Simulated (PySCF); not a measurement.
Ligand exchange on a metal centre used in film growth or etching (W Cl-CH3). All species are isolated molecules in the gas phase. One relaxed conformer stands for each flexible species; it need not be the lowest.

Level of theory: TPSSh-D3(BJ)/def2-TZVP // PBE-D3(BJ)/def2-SVP (PySCF). 

```tsv
species	HOMO (eV)	LUMO (eV)
0 of 6 Cl replaced by CH3	-8.52	-5.63
2 of 6 Cl replaced by CH3	(withheld)	-4.90
3 of 6 Cl replaced by CH3 ([W(Cl)3(CH3)3])	-7.71	(withheld)
5 of 6 Cl replaced by CH3 ([W(Cl)(CH3)5])	-6.88	-3.24
```

Task: Some entries are withheld; supply them.

Result: 
- 2 of 6 Cl replaced by CH3, HOMO (eV): -7.72
- 3 of 6 Cl replaced by CH3 ([W(Cl)3(CH3)3]), LUMO (eV): -4.18
